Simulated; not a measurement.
Isolated molecules relaxed with PBE0-D4/def2-TZVP; ΔE leaves out vibrations. CCSD(T)/CBS adds triple-zeta CCSD(T) − MP2 to the extrapolated MP2 energy (def2 sets, frozen cores). This one scheme is used for every species. Functionals use def2-TZVPP. B3LYP here is the variant with VWN-RPA as its local correlation; programs differ in this. Each species was taken in one conformer, which may not be the lowest.

Reaction (ligand exchange at the Si–N bond): `CN([SiH2]F)[SiH](O)O` + `NBO` → `NBO[SiH2]F` + `CN[SiH](O)O`

| level | ΔE (kJ/mol) | difference from CCSD(T)/CBS |
| --- | --- | --- |
| PBE-D4 | -31.8 | 8.4 |
| r2SCAN-D4 | -38.7 | 1.5 |
| PBE0-D4 | -35.1 | 5.1 |
| B3LYP-D4 | -40.5 | -0.3 |
| ωB97X-V | -39.0 | 1.2 |
| ωB97M-V | -37.1 | 3.1 |
| B2PLYP | -46.0 | -5.8 |
| PBE | -37.8 | 2.4 |
| r2SCAN | -40.4 | -0.2 |
| PBE0 | -40.5 | -0.3 |
| B3LYP | -50.3 | -10.1 |
| HF/def2-TZVPP | -62.6 | -22.4 |
| MP2/def2-TZVPP | -37.8 | 2.4 |
| SCS-MP2/def2-TZVPP | -42.6 | -2.4 |
| CCSD/def2-TZVPP | -42.8 | -2.6 |
| CCSD(T)/def2-TZVPP | -38.9 | 1.3 |
| HF/def2-QZVPP | -63.9 | -23.7 |
| MP2/def2-QZVPP | -39.0 | 1.2 |
| SCS-MP2/def2-QZVPP | -43.8 | -3.6 |
| HF/CBS(def2) | -64.0 | -23.8 |
| MP2/CBS(def2) | -39.1 | 1.1 |
| CCSD/CBS(def2) | -44.1 | -3.9 |
| CCSD(T)/CBS | -40.2 | 0 |

Largest T1 diagnostic among the species: 0.012.

The D4 term adds +9.8 kJ/mol with B3LYP and +5.3 kJ/mol with PBE0; it sums over pairs of atoms, weighted by their polarisabilities, and B3LYP, whose exchange is more repulsive, gets the larger term. In def2-TZVPP, CCSD(T) changes the Hartree–Fock value by +23.7 kJ/mol (the triples alone add +3.9 kJ/mol) and MP2 changes it by +24.8 kJ/mol.

CCSD(T)/CBS has its own doubt, a few kJ/mol and more with outer-core shells, so smaller differences from it don't rank the levels.

Wall times of runs on species here (7 to 15 atoms): PBE-D4/def2-TZVPP single point (4 runs), 1.5 to 9.5 s each on 2 to 4 threads, plus one NVIDIA H100 GPU for one of the runs; CCSD(T)/def2-TZVPP single point (4 runs), 17 s to 3.7 min each on 2 to 4 threads, plus one NVIDIA H100 GPU for one of the runs. They ran on AMD EPYC 7R13 or Arm Neoverse V1 (where recorded). Some hosts and some GPUs were shared, and the program was a development build.
